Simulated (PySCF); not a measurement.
Isomers of C8H14Si, mass 138.086 u with the commonest isotopes. Method used: PBE0/pcSseg-1 in PySCF (dipole) on a GFN2-xTB geometry, gas phase. One conformer each, none proved a minimum here; rigid rotors.

Question: Order these by out-of-plane moment Σ m c² = (Ia + Ib − Ic)/2, smallest first.
A. `[CH2:1]=[CH:2][C@@H:3]1[SiH2:4][CH2:5][C@H:6]1[C:7](=[CH2:8])[CH3:9]` with C1–C2–C3–Si4 -116°, C5–C6–C7–C8 51°
B. `[CH:1]#[C:2][C@@H:3]1[CH2:4][C@H:5]([CH3:6])[C@H:7]1[SiH2:8][CH3:9]` with C5–C7–Si8–C9 173°, C2–C3–C4–C5 -131°, C3–C4–C5–C6 132°, C4–C5–C7–Si8 -133°, C2–C3–C7–C5 132°
C. `[CH2:1]=[C:2]([CH3:3])[C:4]1([C:5](=[CH2:6])[CH3:7])[CH2:8][SiH2:9]1` with C1–C2–C4–C5 26°, C2–C4–C5–C6 -105°
D. `[CH3:1][CH2:2][C:3]1=[CH:4][SiH2:5][C@H:6]2[CH2:7][C@@H:8]1[CH2:9]2` with C1–C2–C3–C4 105°
E. `[CH2:1]=[C:2]([CH3:3])[C@@:4]1([CH:5]2[CH2:6][CH2:7]2)[CH2:8][SiH2:9]1` with C1–C2–C4–C5 29°, C2–C4–C5–C6 -169°
F. `[CH2:1]=[CH:2][CH2:3][C@@:4]1([C:5](=[CH2:6])[CH3:7])[CH2:8][SiH2:9]1` with C1–C2–C3–C4 124°, C2–C3–C4–C5 -60°, C3–C4–C5–C6 128°

Answer: B (48.11 u·Å²), D (59.79 u·Å²), A (61.46 u·Å²), E (64.11 u·Å²), F (87.65 u·Å²), C (91.07 u·Å²).

Question: Order these by rotational constant B, largest first.
A. `[CH:1]#[C:2][C@@H:3]1[CH2:4][C@H:5]([CH3:6])[C@H:7]1[SiH2:8][CH3:9]` with C5–C7–Si8–C9 173°, C2–C3–C4–C5 -131°, C3–C4–C5–C6 132°, C4–C5–C7–Si8 -133°, C2–C3–C7–C5 132°
B. `[CH2:1]=[C:2]([CH3:3])[C:4]1([C:5](=[CH2:6])[CH3:7])[CH2:8][SiH2:9]1` with C1–C2–C4–C5 26°, C2–C4–C5–C6 -105°
C. `[CH2:1]=[CH:2][C@@H:3]1[SiH2:4][CH2:5][C@H:6]1[C:7](=[CH2:8])[CH3:9]` with C1–C2–C3–Si4 -116°, C5–C6–C7–C8 51°
D. `[CH2:1]=[C:2]([CH3:3])[C@@:4]1([CH:5]2[CH2:6][CH2:7]2)[CH2:8][SiH2:9]1` with C1–C2–C4–C5 29°, C2–C4–C5–C6 -169°
E. `[CH2:1]=[CH:2][CH2:3][C@@:4]1([C:5](=[CH2:6])[CH3:7])[CH2:8][SiH2:9]1` with C1–C2–C3–C4 124°, C2–C3–C4–C5 -60°, C3–C4–C5–C6 128°

Answer: B (1379 MHz), D (1272 MHz), A (1176 MHz), C (1110 MHz), E (1083 MHz).

Question: Order these by radius of gyration √(Σ m r²/M), smallest first.
A. `[CH2:1]=[CH:2][C@@H:3]1[SiH2:4][CH2:5][C@H:6]1[C:7](=[CH2:8])[CH3:9]` with C1–C2–C3–Si4 -116°, C5–C6–C7–C8 51°
B. `[CH2:1]=[C:2]([CH3:3])[C:4]1([C:5](=[CH2:6])[CH3:7])[CH2:8][SiH2:9]1` with C1–C2–C4–C5 26°, C2–C4–C5–C6 -105°
C. `[CH:1]#[C:2][C@@H:3]1[CH2:4][C@H:5]([CH3:6])[C@H:7]1[SiH2:8][CH3:9]` with C5–C7–Si8–C9 173°, C2–C3–C4–C5 -131°, C3–C4–C5–C6 132°, C4–C5–C7–Si8 -133°, C2–C3–C7–C5 132°
D. `[CH2:1]=[CH:2][CH2:3][C@@:4]1([C:5](=[CH2:6])[CH3:7])[CH2:8][SiH2:9]1` with C1–C2–C3–C4 124°, C2–C3–C4–C5 -60°, C3–C4–C5–C6 128°

Answer: B (2.092 Å), D (2.190 Å), A (2.257 Å), C (2.324 Å).

| SMILES | point group | Ia (u·Å²) | Ib (u·Å²) | Ic (u·Å²) | κ | μa (D) | μb (D) | μc (D) |
| --- | --- | --- | --- | --- | --- | --- | --- | --- |
| C=C(C)C1(C(=C)C)C[SiH2]1 | C1 | 329.02 | 366.60 | 513.49 | 0.43 | 0.37 | 0.37 | 0.47 |
| C=CC[C@@]1(C(=C)C)C[SiH2]1 | C1 | 283.49 | 466.53 | 574.71 | -0.55 | 0.39 | 0.33 | 0.44 |
| C#C[C@@H]1C[C@H](C)[C@H]1[SiH2]C | C1 | 364.61 | 429.59 | 697.97 | 0.37 | 0.15 | 0.40 | 0.12 |
| C=C[C@@H]1[SiH2]C[C@H]1C(=C)C | C1 | 309.92 | 455.19 | 642.19 | -0.23 | 0.26 | 0.23 | 0.47 |
| CCC1=C[SiH2][C@H]2C[C@@H]1C2 | C1 | 210.53 | 464.53 | 555.49 | -0.76 | 0.82 | 0.81 | 0.08 |
| C=C(C)[C@@]1(C2CC2)C[SiH2]1 | C1 | 279.13 | 397.21 | 548.12 | -0.21 | 0.10 | 0.56 | 0.15 |

Cost: 6 timed runs behind this (PBE0/pcSseg-1 NMR shielding; inputs of 23 atoms) took 94 s to 2.4 min of wall time each (median 1.7 min), on one thread of Arm Neoverse N1 or Intel Xeon at 2.5 GHz. The hosts were shared with other jobs.
